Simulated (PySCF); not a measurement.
**Ds⁹⁶⁺: ionisation energy**

Ds⁹⁶⁺ [Ne] 3s2 3p2 [3p1/2^2, M_J = 0] → Ds⁹⁷⁺ [Ne] 3s2 3p1 [3p1/2^1, M_J = 1/2], as a difference of total energies. Computed with PySCF 2.14 in an uncontracted even-tempered set (17 s from 47 bohr⁻², ratio 2.4; 15 p from 62 bohr⁻², ratio 2.4; 4 d from 200 bohr⁻², ratio 2.6; 4 f from 300 bohr⁻², ratio 2.6), with the two-component X2C-1e Hamiltonian. Correlated levels: 1s2 frozen; the 44 highest virtual spinors dropped. "Screened" scales the spin-orbit matrix elements by Boettger's factors to mimic the two-electron term; Breit and QED terms are absent.

```tsv
method	ionisation energy (eV)
GHF (spin-free)	16354.1
GMP2 (spin-free)	16355.3
GHF (screened spin-orbit)	18404.5
GMP2 (screened spin-orbit)	18406.3
```

Breit and QED terms and the two-electron picture change are absent.

The spin-free rows relax to the high-spin LS determinant and lack the spin-orbit shift.

The labels give the starting determinants; with spin-orbit coupling the two ends relaxed to ⟨J²⟩ = 0.00, ⟨L²⟩ = 1.44, ⟨S²⟩ = 1.44 and ⟨J²⟩ = 0.75, ⟨L²⟩ = 2.18, ⟨S²⟩ = 0.93.

For comparison: 18400 ± 400 eV (theoretical estimate listed by NIST; NIST Atomic Spectra Database, ionization energies).
